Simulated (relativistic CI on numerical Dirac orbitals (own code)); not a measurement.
## Line list: Electric-dipole lines, Rf LII

Computed by Dirac-Coulomb-Breit CI, orbitals from a KLI potential per configuration, a model potential for QED, unscaled Slater integrals (own radial code, finite nucleus).

Configurations in the expansion (outside the closed core [Ar] 3d10): 4s2 4p6 4d10 4f7, 4s2 4p6 4d9 4f8, 4s2 4p6 4d10 4f6 5s, 4s2 4p5 4d10 4f8, 4s2 4p6 4d10 4f6 5p, 4s2 4p6 4d10 4f5 5s2, 4s 4p6 4d10 4f8, 4s2 4p6 4d10 4f6 6s, 4p6 4d10 4f9, 4p6 4d10 4f7 5s2. Levels of other configurations are missing.

```csv
λ vac (nm),Lower,Upper,A (s⁻¹),gf,Branching (%)
2.7695,4s2 4p6 4d10 4f7 4D°_7/2 [1],4s2 4p6 4d9 4f8 4F_7/2 [399],1.72e+10,1.58e-02,33.9
2.7731,4s2 4p6 4d10 4f7 4D°_7/2 [1],4s2 4p6 4d9 4f8 4F_9/2 [397],8.71e+10,1.00e-01,19.0
2.7977,4s2 4p6 4d10 4f7 4D°_7/2 [1],4s2 4p6 4d9 4f8 4D_5/2 [379],1.85e+10,1.30e-02,41.0
2.8000,4s2 4p6 4d10 4f7 4D°_7/2 [1],4s2 4p6 4d9 4f8 4F_9/2 [376],3.27e+12,3.85e+00,99.2
2.8016,4s2 4p6 4d10 4f7 4D°_7/2 [1],4s2 4p6 4d9 4f8 4F_9/2 [374],1.06e+11,1.25e-01,61.9
2.8033,4s2 4p6 4d10 4f7 4D°_7/2 [1],4s2 4p6 4d9 4f8 4F_5/2 [372],1.64e+10,1.16e-02,26.7
2.8063,4s2 4p6 4d10 4f7 4D°_7/2 [1],4s2 4p6 4d9 4f8 4F_7/2 [367],1.32e+10,1.24e-02,11.0
2.8117,4s2 4p6 4d10 4f7 4D°_7/2 [1],4s2 4p6 4d9 4f8 4G_9/2 [364],6.93e+10,8.21e-02,60.1
2.8265,4s2 4p6 4d10 4f7 4D°_7/2 [1],4s2 4p6 4d9 4f8 4H_9/2 [358],7.73e+10,9.26e-02,49.5
2.8977,4s2 4p6 4d10 4f7 6P°_7/2 [2],4s2 4p6 4d9 4f8 4F_9/2 [397],2.00e+11,2.52e-01,43.5
2.9003,4s2 4p6 4d10 4f7 6P°_7/2 [2],4s2 4p6 4d9 4f8 2G_9/2 [393],3.04e+10,3.84e-02,34.8
2.9214,4s2 4p6 4d10 4f7 4D°_7/2 [1],4s2 4p6 4d9 4f8 4F_9/2 [338],1.53e+10,1.96e-02,64.1
2.9271,4s2 4p6 4d10 4f7 6P°_7/2 [2],4s2 4p6 4d9 4f8 4F_9/2 [376],1.45e+10,1.86e-02,0.4
2.9288,4s2 4p6 4d10 4f7 6P°_7/2 [2],4s2 4p6 4d9 4f8 4F_9/2 [374],3.01e+10,3.87e-02,17.6
2.9340,4s2 4p6 4d10 4f7 6P°_7/2 [2],4s2 4p6 4d9 4f8 4F_7/2 [367],1.34e+10,1.39e-02,11.2
2.9399,4s2 4p6 4d10 4f7 6P°_7/2 [2],4s2 4p6 4d9 4f8 4G_9/2 [364],1.71e+10,2.22e-02,14.8
2.9480,4s2 4p6 4d10 4f7 4H°_9/2 [3],4s2 4p6 4d9 4f8 4F_9/2 [397],4.06e+10,5.29e-02,8.8
2.9506,4s2 4p6 4d10 4f7 4H°_9/2 [3],4s2 4p6 4d9 4f8 2G_9/2 [393],9.39e+09,1.23e-02,10.8
2.9560,4s2 4p6 4d10 4f7 6P°_7/2 [2],4s2 4p6 4d9 4f8 4H_9/2 [358],6.50e+10,8.51e-02,41.6
2.9627,4s2 4p6 4d10 4f7 4H°_9/2 [3],4s2 4p6 4d9 4f8 6G_11/2 [386],4.53e+10,7.15e-02,53.2
2.9733,4s2 4p6 4d10 4f7 4H°_9/2 [3],4s2 4p6 4d9 4f8 6G_11/2 [380],6.62e+10,1.05e-01,69.6
2.9767,4s2 4p6 4d10 4f7 6P°_7/2 [2],4s2 4p6 4d9 4f8 4G_9/2 [350],5.89e+10,7.82e-02,68.4
2.9769,4s2 4p6 4d10 4f7 4D°_7/2 [1],4s2 4p6 4d9 4f8 4F_9/2 [334],1.33e+11,1.76e-01,90.6
2.9774,4s2 4p6 4d10 4f7 2H°_11/2 [6],4s2 4p6 4d9 4f8 4G_11/2 [398],2.20e+10,3.51e-02,45.2
2.9777,4s2 4p6 4d10 4f7 4H°_9/2 [3],4s2 4p6 4d9 4f8 4G_11/2 [377],2.08e+10,3.32e-02,50.9
2.9783,4s2 4p6 4d10 4f7 4K°_17/2 [5],4s2 4p6 4d9 4f8 4L_19/2 [383],2.97e+10,7.90e-02,80.0
2.9795,4s2 4p6 4d10 4f7 4D°_7/2 [7],4s2 4p6 4d9 4f8 4F_9/2 [397],9.31e+10,1.24e-01,20.3
2.9802,4s2 4p6 4d10 4f7 2H°_11/2 [6],4s2 4p6 4d9 4f8 2I_13/2 [396],1.41e+10,2.62e-02,16.4
2.9825,4s2 4p6 4d10 4f7 4F°_5/2 [4],4s2 4p6 4d9 4f8 6F_7/2 [371],1.48e+10,1.58e-02,41.4
2.9857,4s2 4p6 4d10 4f7 4F°_5/2 [4],4s2 4p6 4d9 4f8 4F_7/2 [367],4.94e+10,5.28e-02,41.1
2.9973,4s2 4p6 4d10 4f7 4K°_17/2 [5],4s2 4p6 4d9 4f8 4L_19/2 [368],2.79e+10,7.51e-02,58.6
2.9985,4s2 4p6 4d10 4f7 2G°_9/2 [10],4s2 4p6 4d9 4f8 4F_9/2 [397],1.57e+10,2.12e-02,3.4
3.0011,4s2 4p6 4d10 4f7 2H°_11/2 [6],4s2 4p6 4d9 4f8 4H_13/2 [382],1.17e+10,2.22e-02,34.3
3.0024,4s2 4p6 4d10 4f7 2I°_13/2 [8],4s2 4p6 4d9 4f8 4I_15/2 [384],4.00e+10,8.64e-02,56.0
3.0031,4s2 4p6 4d10 4f7 4H°_9/2 [3],4s2 4p6 4d9 4f8 6F_11/2 [361],4.11e+10,6.66e-02,70.7
3.0138,4s2 4p6 4d10 4f7 2G°_9/2 [10],4s2 4p6 4d9 4f8 6G_11/2 [386],1.58e+10,2.58e-02,18.6
3.0213,4s2 4p6 4d10 4f7 4H°_9/2 [3],4s2 4p6 4d9 4f8 6F_11/2 [355],1.73e+10,2.85e-02,44.5
3.0247,4s2 4p6 4d10 4f7 4I°_15/2 [11],4s2 4p6 4d9 4f8 4I_15/2 [384],1.77e+10,3.89e-02,24.8
3.0284,4s2 4p6 4d10 4f7 4H°_11/2 [12],4s2 4p6 4d9 4f8 2I_13/2 [396],5.60e+10,1.08e-01,65.2
3.0294,4s2 4p6 4d10 4f7 4F°_5/2 [4],4s2 4p6 4d9 4f8 4G_5/2 [352],1.63e+10,1.35e-02,33.0
3.0446,4s2 4p6 4d10 4f7 4H°_9/2 [3],4s2 4p6 4d9 4f8 6G_11/2 [347],9.37e+09,1.56e-02,31.6
3.0484,4s2 4p6 4d10 4f7 4I°_15/2 [11],4s2 4p6 4d9 4f8 4K_17/2 [366],1.22e+10,3.05e-02,39.6
3.0516,4s2 4p6 4d10 4f7 4F°_5/2 [4],4s2 4p6 4d9 4f8 6P_7/2 [345],1.27e+10,1.42e-02,34.3
3.0572,4s2 4p6 4d10 4f7 4K°_17/2 [5],4s2 4p6 4d9 4f8 6K_19/2 [348],1.03e+10,2.90e-02,45.5
3.0740,4s2 4p6 4d10 4f7 4H°_13/2 [14],4s2 4p6 4d9 4f8 4I_15/2 [378],1.46e+10,3.32e-02,38.0
```

Terms are leading LS components. Brackets give the number of a level in order of energy, since labels repeat. The list gives strong lines, with weight on those to low levels, without lines whose two gauges differ by over a factor of 2.5, among the lowest 400 of 8893 levels, so that lines to higher ones, which can be the strongest, are missing. Levels whose partners in the same complex of configurations lie outside the list can be far off, and so can their lines. Rates are taken at the computed energies, electric ones in the length gauge.

At this charge energies of transitions that change n are usually good to better than 1 %, and those within a shell (Δn = 0) to a few per cent.

LS names give the leading component of a level, which can be under half, so a name can repeat, a term be missing and a line seem to break the LS rules.

The calculation behind this needed 15 s on one thread (processor not recorded).
